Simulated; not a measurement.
Species: Ra IV. Configuration: [Xe] 4f14 5d10 6p5 7p2 (not the ground configuration). Method: scalar-relativistic Kohn-Sham, PW91, spin-unpolarised, spherical densities, finite nucleus; Fermi nuclear charge, rms radius 5.7211 fm; computed with a radial shooting solver on a logarithmic mesh with Libxc functionals.

Normalised radial functions P(r) = r R(r), r in bohr:

r              5d       6s       6p
0.002374   0.0002   0.0948   0.0073
0.003269   0.0004   0.1090   0.0122
0.004466   0.0010   0.1193   0.0198
0.006151   0.0024   0.1214   0.0320
0.008403   0.0053   0.1090   0.0500
0.01157    0.0120   0.0737   0.0760
0.01581    0.0259   0.0125   0.1081
0.02177    0.0547  -0.0728   0.1420
0.02974    0.1069  -0.1536   0.1607
0.04096    0.1953  -0.1834   0.1386
0.0564     0.3154  -0.1019   0.0482
0.07706    0.4208   0.0841  -0.0969
0.1061     0.4132   0.2504  -0.2156
0.145      0.1765   0.1781  -0.1625
0.1996    -0.2776  -0.1596   0.0986
0.2727    -0.6179  -0.3652   0.3113
0.3756    -0.4331  -0.0490   0.1454
0.5131     0.2835   0.4611  -0.2979
0.7067     1.0055   0.4004  -0.4596
0.9732     1.1367  -0.3412   0.0093
1.329      0.7465  -0.9217   0.6549
1.831      0.2925  -0.8266   0.8714
2.501      0.0657  -0.3797   0.5716
3.445      0.0067  -0.0843   0.1974
4.706      0.0003  -0.0086   0.0348
6.48       0.0000  -0.0003   0.0022
8.853      0.0000  0.0000   0.0000
12.19      0.0000  0.0000   0.0000

5d: eigenvalue -107.72 eV, 2 radial nodes at r = 0.166, 0.460 bohr, <r> = 0.984 bohr, 90 % of the charge inside 1.44 bohr. 6s (empty): eigenvalue -69.581 eV, 5 radial nodes at r = 0.0166, 0.0678, 0.174, 0.386, 0.854 bohr, <r> = 1.59 bohr, 90 % of the charge inside 2.25 bohr. 6p: eigenvalue -48.570 eV, 4 radial nodes at r = 0.0631, 0.180, 0.418, 0.969 bohr, <r> = 1.89 bohr, 90 % of the charge inside 2.68 bohr.

Time and hardware: the calculation behind this needed 0.16 s (wall time) on one thread (processor not recorded).
